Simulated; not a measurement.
CH5ClOSi2 can be A, `Cl[SiH]1CO[SiH2]1`, or B, `[SiH3]C1(Cl)O[SiH2]1`.

Computed with an electronic-structure code on PBE0-D4/def2-TZVP structures; ΔE is electronic, products minus reactants. CCSD(T)/CBS adds triple-zeta CCSD(T) − MP2 to the extrapolated MP2 energy (def2 sets, frozen cores). DFT in def2-TZVPP. B3LYP here is the variant with VWN-RPA as its local correlation; programs differ in this.

**Question.** Which isomer does CCSD(T)/CBS put lower? Give the gap. (Estimate.)

**Answer.** Computed: A, by 214.9 kJ/mol.

**Question.** Give E(B) − E(A) in kJ/mol with PBE-D4, B2PLYP, CCSD/def2-TZVPP, CCSD(T)/def2-TZVPP, MP2/def2-TZVPP, B3LYP-D4, HF/def2-TZVPP. (Estimate.)

**Answer.** The calculation gave: PBE-D4 209.2, B2PLYP 213.5, CCSD/def2-TZVPP 219.3, CCSD(T)/def2-TZVPP 213.3, MP2/def2-TZVPP 211.6, B3LYP-D4 212.6, HF/def2-TZVPP 236.1. None reverses the order clearly.

Largest T1 diagnostic: 0.015.

From PBE to PBE0 (25 % exact exchange), in def2-TZVPP and without D4, E(B) − E(A) moves by +14.3 kJ/mol. In def2-TZVPP, CCSD(T) changes the Hartree–Fock value by −22.9 kJ/mol (the triples alone add −6.0 kJ/mol) and MP2 changes it by −24.6 kJ/mol.

Wall-clock times of runs on species here (10 atoms): PBE-D4/def2-TZVPP single point (2 runs), 1.2 to 3.5 s each; CCSD(T)/def2-TZVPP single point (2 runs), 42 s to 2.6 min each. They ran on 4 threads of AMD EPYC 9R45 or Arm Neoverse V1. The hosts were shared with other jobs. The program was a development build.
